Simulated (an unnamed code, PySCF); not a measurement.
Gas-phase reaction R1 → P1 + P2, each structure at its B3LYP-D3(BJ)/def2-TZVP stationary point, reached from a drawn start (curvature not checked).
R1, F5W (SMILES [F][W]([F])([F])([F])[F]) (charge 0, multiplicity 2, Z-matrix in Å and degrees):
```
W
F 1 1.8243
F 1 1.8427 2 126.12
F 1 1.8441 2 125.25 3 -179.99
F 1 1.8974 2 90.01 4 -89.96
F 1 1.8974 2 90.00 5 179.94
```
P1, F4W (SMILES [F][W]([F])([F])[F]) (charge 0, multiplicity 3):
```xyz
5

W     -0.0001     0.0000     0.1075
F      1.0576     1.0297     1.2467
F      0.8811    -0.9016    -1.2969
F     -0.8769     0.9041    -1.2980
F     -1.0618    -1.0322     1.2408
```
P2: F atom, charge 0, multiplicity 2.

| level | reaction energy (kJ/mol) | cost |
|---|---|---|
| HF/def2-SVP | 250.5 | - |
| HF/def2-TZVPP | 281.4 | - |
| HF/def2-QZVPP | 283.8 | - |
| BLYP/def2-TZVPP | 521.5 | ×1 |
| revPBE/def2-TZVPP | 506.1 | ×1 |
| B97M-V/def2-TZVPP | 515.3 | ×3 |
| B3LYP/def2-TZVPP | 496.8 | ×1 |
| PBE0/def2-TZVPP | 492.0 | ×2 |
| M06-2X/def2-TZVPP | 487.1 | - |
| CAM-B3LYP/def2-TZVPP | 505.3 | ×2 |
| wB97X-V/def2-TZVPP | 510.2 | ×4 |
| wB97M-V/def2-TZVPP | 503.7 | ×5 |
| B2PLYP/def2-TZVPP | 504.0 | ×3 |
| MP2/def2-SVP | 501.0 | - |
| MP2/def2-TZVPP | 530.3 | - |
| MP2/def2-QZVPP | 538.2 | ×6 |
| SCS-MP2/def2-SVP | 479.5 | - |
| SCS-MP2/def2-QZVPP | 521.9 | - |
| CCSD(T)/def2-SVP | 457.9 | ×7 |
| CCSD(T)/def2-TZVPP | 489.4 | ×200 |

P less R. No zero-point or thermal terms; open shells are unrestricted; no spin–orbit coupling. The spin states of the d-block species are the ones drawn and need not be the lowest.

Cores are frozen in the correlated methods.

Programs: unnamed code; PySCF for M06-2X. Each number belongs to the level named beside it. Elements past Kr take the def2 small-core potentials, without spin–orbit coupling.

Costs are rough ratios of core time to PBE/def2-TZVPP (about 30 s over the structures, on one shared machine); a dash marks a level with no comparable run of its own.
